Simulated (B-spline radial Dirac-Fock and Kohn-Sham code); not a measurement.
**Fm³⁺ 6p3/2: cross section and angular parameters**

System: fermium as Fm³⁺, [Rn] 5f11; threshold 54.79 eV (orbital energy of the model). Model: Dirac-Hartree-Slater photoionisation with a Latter tail; cross sections with all multipoles, angular parameters from the dipole term and its interference with E2. Program: a radial atomic solver.

The run's input, task.json:

```json
{"items": [{
  "Z": 100,
  "q": 3,
  "cfg": [[1, 0, 2], [2, 0, 2], [2, 1, 6], [3, 0, 2], [3, 1, 6], [3, 2, 10], [4, 0, 2], [4, 1, 6], [4, 2, 10], [4, 3, 14], [5, 0, 2], [5, 1, 6], [5, 2, 10], [5, 3, 11], [6, 0, 2], [6, 1, 6]],
  "A": 257,
  "rrms": 5.8852,
  "do": "xps",
  "hv": [55.3, 67.7, 100, 131.0, 145.0, 150, 221.0, 277.0, 300, 386.0, 400, 498.0, 499.0, 596.0, 603.0, 700.0, 728.0, 737.0, 800, 1486.9, 2000, 2680.0, 2984.4, 3500.0, 3720.0, 7390.0, 8370.0, 10700.0, 11400.0, 12000.0]
}]}
```

Launch: `python xray2_run.py task.json out`

For linearly polarised light dσ/dΩ = σ/(4π) [1 + β P₂(cos θ) + (δ + γ cos²θ) sin θ cos φ], with θ from the polarisation vector and φ the angle between the beam and the projection of the electron momentum on the plane normal to the polarisation.

| hν (eV) | σ (kb) | β | γ | δ |
| --- | --- | --- | --- | --- |
| 67.7 | 1020 | 1.668 | 0.189 | -0.008 |
| 100 | 342 | 0.760 | 0.326 | -0.027 |
| 131 | 189 | 0.054 | 0.224 | -0.019 |
| 145 | 156 | -0.141 | 0.155 | -0.010 |
| 150 | ? | ? | ? | ? |
| 221 | 81.2 | -0.353 | -0.052 | 0.029 |
| 277 | 60.1 | -0.239 | -0.071 | 0.042 |
| 300 | 54.5 | -0.179 | -0.065 | 0.045 |
| 386 | 41.0 | 0.057 | -0.011 | 0.050 |
| 400 | 39.3 | 0.093 | 0.001 | 0.050 |
| 498 | 30.1 | 0.313 | 0.088 | 0.048 |
| 499 | 30.0 | 0.315 | 0.089 | 0.048 |
| 596 | 23.9 | 0.486 | 0.165 | 0.042 |
| 603 | 23.5 | 0.497 | 0.170 | 0.042 |
| 700 | 19.3 | 0.632 | 0.230 | 0.036 |
| 728 | 18.3 | 0.665 | 0.245 | 0.034 |
| 737 | 18.0 | 0.676 | 0.249 | 0.033 |
| 800 | 16.1 | 0.744 | 0.277 | 0.030 |
| 1486.9 | 6.56 | 1.175 | 0.348 | 0.001 |
| 2000 | 4.10 | 1.331 | 0.285 | -0.007 |
| 2680 | 2.50 | 1.458 | 0.177 | -0.010 |
| 2984.4 | 2.08 | 1.499 | 0.132 | -0.009 |
| 3500 | 1.56 | 1.554 | 0.067 | -0.007 |
| 3720 | 1.40 | 1.573 | 0.044 | -0.006 |
| 7390 | 0.373 | 1.731 | -0.015 | 0.016 |
| 8370 | 0.288 | 1.749 | 0.037 | 0.021 |
| 10700 | 0.170 | 1.775 | 0.212 | 0.030 |
| 11400 | 0.148 | 1.779 | 0.273 | 0.032 |
| 12000 | 0.132 | 1.783 | 0.328 | 0.034 |

**Question.** Give the values at 150 eV.

**Answer.** σ = 147 kb, β = -0.193, γ = 0.134, δ = -0.007.

Values without a named source are computed, but for edge energies of neutral atoms, which are taken from tables.
